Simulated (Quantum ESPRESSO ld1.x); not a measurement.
Values are calculated unless marked as measured or tabulated.
Cm, configuration [Rn] 5f(up 6, down 1) 6d(up 0.5, down 0.5) 7s2 (fractional occupations, a model configuration). Level of theory: scalar-relativistic Kohn-Sham, LDA (Slater exchange, Perdew-Wang correlation), spin-polarised, spherical densities, point nucleus (ld1.x of Quantum ESPRESSO 7.5).

Radial electron density D(r) = 4 pi r^2 rho(r):

```
   r/bohr * D(r) (the largest magnitude, 191, reaches the edge; | marks zero)
 0.002589 |                      *
 0.003039 |                         *
 0.003566 |                             *
 0.004185 |                                *
 0.004911 |                                   *
 0.005763 |                                      *
 0.006763 |                                       *
 0.007936 |                                       *
 0.009313 |                                       *
  0.01093 |                                     *
  0.01283 |                                    *
  0.01505 |                                  *
  0.01766 |                                   *
  0.02073 |                                     *
  0.02432 |                                         *
  0.02854 |                                               *
   0.0335 |                                                    *
  0.03931 |                                                      *
  0.04613 |                                                    *
  0.05413 |                                                *
  0.06352 |                                           *
  0.07455 |                                           *
  0.08748 |                                               *
   0.1027 |                                                   *
   0.1205 |                                                    *
   0.1414 |                                             *
   0.1659 |                                    *
   0.1947 |                                *
   0.2285 |                                   *
   0.2681 |                                      *
   0.3146 |                                   *
   0.3692 |                          *
   0.4333 |                 *
   0.5085 |             *
   0.5967 |            *
   0.7002 |           *
   0.8217 |         *
   0.9643 |      *
    1.132 |    *
    1.328 |   *
    1.558 |  *
    1.829 | *
    2.146 |*
    2.518 |*
    2.955 *
    3.468 *
     4.07 *
    4.776 *
    5.605 *
    6.577 *
    7.719 *
    9.058 *
    10.63 *
    12.47 *
```

D(r) has 4 maxima, at r = 0.00781, 0.0396, 0.112, 0.272 bohr, and minima at 0.0162, 0.0705, 0.196 bohr, inside which lie 1.83, 10.82, 30.24 electrons.

Time and hardware: the calculation behind this took 1.7 s of wall time on one thread (processor not recorded).
